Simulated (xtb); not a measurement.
F6In2, singlet, geometry from GFN2-xTB (such geometries of metal compounds can be far from the true shape). Base run: GFN2-xTB run with xtb 6.7.1.

Geometry (Å):
```xyz
8

In     1.7410    -0.0146    -0.0108
In    -1.7410     0.0146     0.0108
F      0.0110     1.3181    -0.0047
F      2.5715     0.7045     1.5972
F      2.5395    -0.7473    -1.6287
F     -0.0110    -1.3181     0.0047
F     -2.5515    -0.6932     1.6338
F     -2.5595     0.7360    -1.6023
```
All else is at xtb's defaults.
Base energy -31.03754 Eh.

Each row names what was changed in the base input (with any setting that the change needs).

```json
[
 {"change": "base", "ΔE vs base (kcal/mol)": "0.000", "HOMO-LUMO gap (eV)": "2.79", "G_solv (kcal/mol)": "-", "SCF cycles": "11"},
 {"change": "gbsa = acetonitrile", "ΔE vs base (kcal/mol)": "-6.28", "HOMO-LUMO gap (eV)": "2.79", "G_solv (kcal/mol)": "-6.29", "SCF cycles": "10"},
 {"change": "file = coord", "ΔE vs base (kcal/mol)": "0.000", "HOMO-LUMO gap (eV)": "2.79", "G_solv (kcal/mol)": "-", "SCF cycles": "11"},
 {"change": "acc = 0.1", "ΔE vs base (kcal/mol)": "0.000", "HOMO-LUMO gap (eV)": "2.79", "G_solv (kcal/mol)": "-", "SCF cycles": "12"},
 {"change": "etemp = 5000", "ΔE vs base (kcal/mol)": "(withheld)", "HOMO-LUMO gap (eV)": "(withheld)", "G_solv (kcal/mol)": "-", "SCF cycles": "11"},
 {"change": "etemp = 10000", "ΔE vs base (kcal/mol)": "(withheld)", "HOMO-LUMO gap (eV)": "(withheld)", "G_solv (kcal/mol)": "-", "SCF cycles": "10"},
 {"change": "alpb = dmf", "ΔE vs base (kcal/mol)": "-6.39", "HOMO-LUMO gap (eV)": "2.79", "G_solv (kcal/mol)": "-6.40", "SCF cycles": "10"}
]
```

Problem. Some entries are withheld; supply them.

Solution. 
- etemp = 5000, ΔE vs base (kcal/mol): -5.48
- etemp = 5000, HOMO-LUMO gap (eV): 2.87
- etemp = 10000, ΔE vs base (kcal/mol): -57.72
- etemp = 10000, HOMO-LUMO gap (eV): 3.18

ALPB and GBSA are two models with their own fitted parameters for each solvent, which aren't always the measured dielectric constant.
